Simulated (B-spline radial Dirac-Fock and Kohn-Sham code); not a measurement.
## Ionisation of each subshell: Ds³²⁺

System: the Ds³²⁺ ion in the configuration [Xe] 4f14 5d10 (predicted ground configuration); nuclear rms radius 6.0522 fm (A = 282).

Calculated with a radial atomic solver, using Dirac-Fock energy differences between relaxed states, corrected for Breit and QED terms. The model has no electron correlation. Energies are counted from the vacuum level.

All terms are in eV, carry their sign (relaxation lowers the binding energy) and add up to the binding energy; ⟨r⟩ is the mean radius of the orbital in the initial state.

```
subshell  −ε (Koopmans)  relaxation    Breit  self-energy  vacuum polarisation  binding energy  ⟨r⟩ (bohr)
       K       184179.2     -111.56  -920.18      -746.58               252.11        182653.0       0.010
      L1        38068.5      -59.66  -128.00      -141.02                47.87         37787.6       0.042
      L2        37011.5      -67.54  -213.53       -29.21                11.17         36712.3       0.033
      L3        27221.7      -56.00   -93.80       -12.60                -1.26         27058.1       0.046
      M1        10941.5      -28.98   -27.84       -32.67                11.57         10863.6       0.110
      M2        10441.0      -31.19   -46.05        -7.67                 3.02         10359.2       0.102
      M3         8064.5      -25.30   -19.17        -3.72                -0.40          8016.0       0.125
      M4         7296.9      -29.59   -18.64         1.64                -0.45          7249.8       0.107
      M5         6883.8      -27.86   -12.56         0.69                -0.41          6843.6       0.113
      N1         3797.5       -9.65    -7.53        -9.35                 3.34          3774.3       0.236
      N2         3555.7      -10.08   -12.36        -2.05                 0.87          3532.1       0.232
      N3         2870.4       -7.49    -4.54        -0.97                -0.14          2857.3       0.272
      N4         2496.1       -8.11    -4.01         0.51                -0.15          2484.3       0.264
      N5         2382.0       -7.45    -2.42         0.26                -0.13          2372.2       0.275
      N6         1891.6       -8.86    -1.04         0.53                -0.11          1882.1       0.254
      N7         1858.4       -8.49    -0.30         0.41                -0.11          1850.0       0.259
      O1         1618.3       -1.78    -2.36        -2.89                 1.04          1612.3       0.460
      O2         1506.5       -1.78    -3.71        -0.61                 0.26          1500.7       0.465
      O3         1295.3       -1.22    -1.32        -0.29                -0.05          1292.4       0.531
      O4         1122.0       -1.18    -1.07         0.16                -0.05          1119.9       0.548
      O5         1088.4       -1.03    -0.62         0.08                -0.04          1086.7       0.566
```

For the deepest level, K (1s), the Breit terms make up -0.504 % of the binding energy, QED -0.271 % and orbital relaxation -0.061 %.

Going to the tabulated ground configuration of the next ion removes an electron from O5 (5d5/2), computed at 1086.7 eV. NIST lists 1087 ± 4 eV as the ionisation energy of this species (theoretical), +0.25 eV from the computed value, within the stated uncertainty.
